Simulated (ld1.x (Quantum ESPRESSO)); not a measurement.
Te: PAW pseudisation with PBEsol, scalar-relativistic reference atom.

The input file (ld1.x (Quantum ESPRESSO) 7.5):

```
&input
   title='Te', zed=52., rel=1, dft='PBESOL', iswitch=3,
   config='[Kr] 4d10 5s2 5p1',
   nld=3, rlderiv=2.00, eminld=-7.0, emaxld=5.0, deld=0.02
 /
 &inputp
   pseudotype=3, lpaw=.true., tm=.true., lloc=-1, rcloc=1.70,
   nlcc=.false.,
   which_augfun='PSQ', rmatch_augfun_nc=.true.,
   file_pseudopw='Te.UPF', file_wfcaegen='ae.wfc', file_wfcncgen='nc.wfc', file_beta='beta', file_chi='chi', file_wfcusgen='us.wfc'
 /
6
5S  1  0   2.00   0.00  1.00  1.40  0.0
5S  1  0   0.00  -0.40  1.00  1.40  0.0
5P  2  1   1.00   0.00  1.45  1.85  0.0
5P  2  1   0.00  -0.10  1.45  1.85  0.0
4D  3  2  10.00   0.00  1.55  1.80  0.0
4D  3  2   0.00  -1.90  1.55  1.80  0.0
 &test
   configts(1)='4d10 5s2 5p1'
 /
```

Command:

```bash
ld1.x < Te.in > Te.out
```

The program printed (shortened: banner, matrices, multipoles, cross overlaps and the repeated all-electron block are left out):

```
[... start of the log left out ...]
       Setting wfc to zero for this iteration
       (This warning will only be printed once per wavefunction)

       Zero norm: self consistency problem; state:  2 (l=  0, j=0.0)
       Zero norm: self consistency problem; state:  2 (l=  0, j=0.0)

       Warning: n=2, l=1 expected 0 nodes, found 1
       Setting wfc to zero for this iteration
       (This warning will only be printed once per wavefunction)

       Zero norm: self consistency problem; state:  2 (l=  0, j=0.0)
       Zero norm: self consistency problem; state:  2 (l=  0, j=0.0)
       Zero norm: self consistency problem; state:  2 (l=  0, j=0.0)
       Zero norm: self consistency problem; state:  2 (l=  0, j=0.0)
       Zero norm: self consistency problem; state:  2 (l=  0, j=0.0)
       Zero norm: self consistency problem; state:  2 (l=  0, j=0.0)
       Zero norm: self consistency problem; state:  2 (l=  0, j=0.0)
       Zero norm: self consistency problem; state:  2 (l=  0, j=0.0)
       Zero norm: self consistency problem; state:  2 (l=  0, j=0.0)
       Zero norm: self consistency problem; state:  2 (l=  0, j=0.0)
       Zero norm: self consistency problem; state:  2 (l=  0, j=0.0)
       Zero norm: self consistency problem; state:  2 (l=  0, j=0.0)
       Zero norm: self consistency problem; state:  2 (l=  0, j=0.0)
       Zero norm: self consistency problem; state:  2 (l=  0, j=0.0)
       Zero norm: self consistency problem; state:  2 (l=  0, j=0.0)
       Zero norm: self consistency problem; state:  2 (l=  0, j=0.0)
       Zero norm: self consistency problem; state:  2 (l=  0, j=0.0)
       Zero norm: self consistency problem; state:  2 (l=  0, j=0.0)
       Zero norm: self consistency problem; state:  2 (l=  0, j=0.0)

 %%%%%%%%%%%%%%%%%%%%%%%%%%%%%%%%%%%%%%%%%%%%%%%%%%%%%%%%%%%%%%%%%%%%%%%%%%%%%%
     Error in routine run_pseudo (1):
     Errors in PS-KS equation
 %%%%%%%%%%%%%%%%%%%%%%%%%%%%%%%%%%%%%%%%%%%%%%%%%%%%%%%%%%%%%%%%%%%%%%%%%%%%%%

     stopping ...
```

The run stopped because the pseudo-atom solver did not find the valence states with the expected number of nodes, which is the usual sign of a ghost state.

The run took about 1.2 s on one core of a shared server CPU.
